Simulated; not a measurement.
Si+, 13 electrons, occupied as [Ne] 3s2 3p1 (the NIST ground configuration). Calculated with a radial shooting solver on a logarithmic mesh with Libxc functionals: scalar-relativistic Kohn-Sham, LDA (Slater exchange, Perdew-Zunger correlation), spin-unpolarised, spherical densities, point nucleus.

Normalised radial functions P(r) = r R(r), r in bohr:

```
   r/bohr * 2p, o 3p, + 3d (the largest magnitude, 1.31, reaches the edge; | marks zero, & curves that meet)
  0.01209                             &
  0.01587                             &
  0.02083                             &*
  0.02712                             &*
   0.0356                             & *
  0.04672                             +o *
  0.06133                             +o  *
  0.07986                             + o    *
   0.1048                             +  o      *
   0.1376                             +   o         *
   0.1806                             +    o            *
    0.237                             +     o                *
   0.3087                             +     o                   *
   0.4051                             |+    o                    *
   0.5318                             |+  o                    *
    0.698                             o +                 *
   0.9089                         o   |  +          *
    1.193                    o        |    + *
    1.566                o            |  *   +
    2.055               o             |*      +
    2.698                 o           *         +
    3.513                    o        *         +
    4.611                         o   *        +
    6.053                           o *     +
    7.945                             &   +
    10.34                             & +
    13.58                             &
    17.82                             &
```

2p: eigenvalue -105.12 eV, 0 radial nodes, <r> = 0.538 bohr, 90 % of the charge inside 0.906 bohr. 3p: eigenvalue -11.753 eV, 1 radial node at r = 0.713 bohr, <r> = 2.45 bohr, 90 % of the charge inside 3.78 bohr. 3d (empty): eigenvalue -3.649 eV, 0 radial nodes, <r> = 4.15 bohr, 90 % of the charge inside 6.68 bohr.

Timing: the run behind this needed 0.1 s of wall time on one thread (processor not recorded).
